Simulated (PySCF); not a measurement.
# [Co(NCH)6]2+: what the settings change

The complex [Co(NCH)6]2+ (charge +2) contains Co(II), shell d7. The structure is a PBE0-D3(BJ)/def2-SVP, IEF-PCM water geometry optimised for multiplicity 4; coordination octahedral, point group C1, metal–donor distances 2.10 Å.

```
19

Co    0.0000    0.0000    0.0000
N     0.0019    2.1042    0.0014
C     0.0140    3.2521    0.0080
H     0.0272    4.3393    0.0152
N     0.0001   -2.1045    0.0026
C     0.0001   -3.2525    0.0065
H    -0.0003   -4.3398    0.0131
N     0.0023   -0.0029    2.1030
C     0.0122   -0.0210    3.2510
H     0.0220   -0.0423    4.3375
N     0.0033   -0.0017   -2.1027
C     0.0136   -0.0005   -3.2508
H     0.0245    0.0003   -4.3375
N     2.1047    0.0007   -0.0021
C     3.2526    0.0076   -0.0093
H     4.3399    0.0159   -0.0166
N    -2.1048   -0.0011   -0.0011
C    -3.2528   -0.0047   -0.0049
H    -4.3401   -0.0074   -0.0100
```

Method (PySCF 2.14, density fitting): CASSCF(7,5) with orbitals averaged over all microstates of the shell, strongly contracted NEVPT2 on the averaged canonical orbitals; basis x2c-TZVPall on the metal, x2c-SVPall elsewhere; spin-free X2C; IEF-PCM water; spin-orbit coupling by state interaction with the mean-field operator over all roots.

Base run: NEVPT2 ground state 4T1g-like, next 2Eg-like at 9029, then 2Eg-like at 9067 cm⁻¹, 10Dq(CASSCF) 8710, B(CASSCF) 1197, ζ 516 cm⁻¹, μeff(300 K) 5.25 μB.

**Question.** What happens with orbitals averaged over the highest spin alone?

**Answer.** NEVPT2 ground state 4T1g-like, next 2Eg-like at 9482, then 2Eg-like at 9519 cm⁻¹, 10Dq(CASSCF) 8719, B(CASSCF) 1208, ζ 520 cm⁻¹, μeff(300 K) 5.26 μB.

The ground state is orbitally degenerate in this regular structure, which would distort (Jahn–Teller), so its moment is that of the undistorted model. NEVPT2 lifts 4T2g-like from 7765 to 9955 cm⁻¹; on the d shell alone it tends to overshoot states that fill the eg-type orbitals.

Cost: of two timed runs behind this (inputs of 19 atoms), the shorter took 44 s of wall time and the longer 53 s, on one thread of Arm Neoverse V1. The hosts were shared, so the times are rough.
